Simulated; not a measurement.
Total energies of CH₆FGeNSi (`N[Si]1(F)[CH2][GeH2]1`).

```csv
atom,x (Å),y (Å),z (Å)
N1,-1.1321,-1.4928,0.7289
Si2,0.2988,-0.6978,0.3005
F3,1.6261,-1.5778,0.4591
C4,0.2440,0.3518,-1.2064
Ge5,0.4555,1.5714,0.4416
H6,-1.5903,-2.1231,0.0898
H7,-1.3620,-1.6912,1.6883
H8,1.1174,0.3768,-1.8548
H9,-0.6835,0.4607,-1.7631
H10,-0.7518,2.4787,0.6959
H11,1.7780,2.3433,0.4204
```

Charge 0, multiplicity 1. Correlated methods include outer-core shells of Ge, which these sets cover unevenly. Scalar relativity is left out up to krypton. Geometry: relaxed with PBE0-D4/def2-TZVP. It is one conformer, not always the lowest. Basis def2-TZVPP.

RPA on PBE orbitals: Hartree–Fock energy of these orbitals -2559.62775 Eh, correlation -1.60215 Eh (frozen core).

| functional | energy without D4 (Eh) | D4 term (kJ/mol) |
| --- | --- | --- |
| LDA (SPW92) | -2557.18543 | – |
| PBE | -2562.28429 | -25.1 |
| revPBE | -2562.67871 | -69.8 |
| PBE0 | -2562.37687 | -21.3 |
| r2SCANh | -2562.82078 | -6.4 |
| r2SCAN0 | -2562.79290 | -7.1 |
| BHLYP | -2562.85116 | -33.3 |
| CAM-B3LYP | -2563.02382 | -21.8 |
| ωB97M-V | -2562.76231 | – |
| PBE-QIDH | -2561.94127 | – |

Task: Give the same for BLYP, r2SCAN, B97M-V, B3LYP, HSE06 (plane-wave form), LC-ωPBE, ωB97X-V, B2PLYP. (Estimate.)

Result: the program gave:
```tsv
functional	energy without D4 (Eh)	D4 term (kJ/mol)
BLYP	-2562.96613	-54.4
r2SCAN	-2562.84047	-6.0
B97M-V	-2562.46649	–
B3LYP	-2563.03683	-40.7
HSE06 (plane-wave form)	-2562.36143	-20.0
LC-ωPBE	-2562.49126	–
ωB97X-V	-2562.66872	–
B2PLYP	-2562.34504	–
```

B3LYP takes the VWN-RPA correlation (the form of Gaussian; ORCA's B3LYP/G). HSE06 is the plane-wave form, built on full-range PBE exchange. The double hybrids freeze the cores in their second-order part.

LC-ωPBE has ω = 0.4 bohr⁻¹.

Wall times of runs on this molecule (11 atoms): LC-wPBE/def2-TZVPP single point, 3.9 s; PBE0-D4/def2-TZVPP single point, 4.6 s; wB97X-V/def2-TZVPP single point, 12 s; wB97M-V/def2-TZVPP single point, 17 s; PBE0-D4/def2-TZVP relaxation, 54 s; PBE0-D4/def2-TZVP vibrational analysis, 3.7 min. They ran on 4 threads of Arm Neoverse V1. The hosts were shared, so the times are rough. The program was a development build.
